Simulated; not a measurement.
The numbers below are computed, except where a source is named.
Pu71+, 23 electrons, occupied as [Ne] 3s2 3p4 3d5 4s2 (not the ground configuration).

Code: a radial shooting solver on a logarithmic mesh with Libxc functionals. Model: scalar-relativistic Kohn-Sham, SOGGA, spin-polarised, spherical densities, finite nucleus; open shells are filled with parallel spins first (spin-orbit coupling, left out, can overturn this in heavy ions); Fermi nuclear charge, rms radius 5.8948 fm.

Energy parts (hartree):
| part | energy |
|---|---|
| total | -23766.3541 |
| kinetic | 29094.6121 |
| electron-nucleus | -55266.1015 |
| Hartree | 2676.5403 |
| exchange-correlation | -271.4050 |

Orbitals (lengths in bohr, moments of r in powers of bohr; r(max) is where P^2 peaks; r(90%) holds 90 % of the orbital's charge):
| orbital | occ. | eigenvalue (hartree) | r(max) | r(90%) | <r^4> |
|---|---|---|---|---|---|
| 1s up | 1 | -4698.694 | 0.007820 | 0.0245 | 1.746e-07 |
| 1s down | 1 | -4698.301 | 0.007819 | 0.0245 | 1.746e-07 |
| 2s up | 1 | -1050.533 | 0.04662 | 0.0863 | 0.00002306 |
| 2s down | 1 | -1049.119 | 0.04660 | 0.0862 | 0.00002297 |
| 2p up | 3 | -903.1854 | 0.04000 | 0.0844 | 0.00002116 |
| 2p down | 3 | -901.8237 | 0.03998 | 0.0843 | 0.00002106 |
| 3s up | 1 | -398.9828 | 0.1291 | 0.201 | 0.0006879 |
| 3s down | 1 | -396.5802 | 0.1291 | 0.201 | 0.0006942 |
| 3p up | 3 | -357.1084 | 0.1310 | 0.208 | 0.0007825 |
| 3p down | 1 | -354.7667 | 0.1312 | 0.209 | 0.0007917 |
| 3d up | 5 | -326.5351 | 0.1057 | 0.192 | 0.0005509 |
| 3d down | 0 | -323.9707 | 0.1058 | 0.192 | 0.0005584 |
| 4s up | 1 | -204.4446 | 0.2637 | 0.372 | 0.008420 |
| 4s down | 1 | -203.7860 | 0.2645 | 0.373 | 0.008520 |

The highest occupied level is 4s down at -5545.3 eV. The configuration is held as typed, so some empty levels lie below it. Spin moment in Bohr magnetons: 7. The spin density at the nucleus is -216.0 e/bohr^3 (1s -464.9, 2s -958.3, 3s 793.6, 4s 413.6). Summed over all electrons, <r^2> = 0.4088 bohr^2, which gives a Langevin (diamagnetic) susceptibility term of -0.324 x 10^-6 cm^3/mol. The density falls to 0.001 e/bohr^3 at r = 0.65 bohr. The electron density at the nucleus is 8.064e+06 e/bohr^3 (large components only).

Run time: the run behind this took 0.21 s on one thread (processor not recorded).
